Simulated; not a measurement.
Ba VI, configuration [Kr] 4d10 5s2 5p3 (the NIST ground configuration). Calculated with a radial shooting solver on a logarithmic mesh with Libxc functionals: Dirac Kohn-Sham, LDA (Slater exchange, Perdew-Wang correlation), spin-unpolarised, spherical densities, finite nucleus; open shells fill j = l - 1/2 first; Fermi nuclear charge, rms radius 4.8378 fm.

Normalised radial functions P(r) = r R(r) (large component), r in bohr:

r,4p1/2,4p3/2
0.003585,0.0230,0.0120
0.004107,0.0279,0.0154
0.004743,0.0343,0.0201
0.005434,0.0418,0.0257
0.006225,0.0510,0.0328
0.00719,0.0630,0.0423
0.008237,0.0769,0.0535
0.009437,0.0936,0.0675
0.01081,0.1137,0.0847
0.01249,0.1393,0.1071
0.01431,0.1679,0.1326
0.01639,0.2011,0.1630
0.01893,0.2415,0.2007
0.02169,0.2843,0.2417
0.02484,0.3309,0.2874
0.02869,0.3827,0.3397
0.03287,0.4313,0.3907
0.03766,0.4758,0.4399
0.04315,0.5113,0.4828
0.04983,0.5319,0.5146
0.05709,0.5274,0.5239
0.06541,0.4916,0.5048
0.07554,0.4116,0.4447
0.08654,0.2915,0.3438
0.09915,0.1281,0.1979
0.1145,-0.0840,-0.0007
0.1312,-0.3042,-0.2160
0.1503,-0.5175,-0.4348
0.1722,-0.6904,-0.6252
0.1989,-0.7885,-0.7548
0.2278,-0.7666,-0.7723
0.261,-0.6137,-0.6628
0.3015,-0.3122,-0.4036
0.3454,0.0738,-0.0462
0.3957,0.5025,0.3716
0.457,0.9255,0.8053
0.5236,1.2242,1.1330
0.5998,1.3761,1.3257
0.6872,1.3673,1.3599
0.7936,1.2085,1.2389
0.9093,0.9697,1.0219
1.042,0.7040,0.7631
1.203,0.4482,0.5012
1.378,0.2613,0.3017
1.579,0.1352,0.1616
1.824,0.0582,0.0725
2.089,0.0225,0.0293
2.394,0.0074,0.0100
2.743,0.0020,0.0028
3.167,0.0004,0.0006
3.629,0.0001,0.0001
4.157,0.0000,0.0000
4.801,0.0000,0.0000
5.501,0.0000,0.0000

4p1/2: eigenvalue -245.57 eV, 2 radial nodes at r = 0.108, 0.337 bohr, <r> = 0.696 bohr, 90 % of the charge inside 1.01 bohr. 4p3/2: eigenvalue -230.02 eV, 2 radial nodes at r = 0.114, 0.351 bohr, <r> = 0.723 bohr, 90 % of the charge inside 1.05 bohr.

Cost: the calculation behind this took 0.13 s of wall time on one thread (processor not recorded).
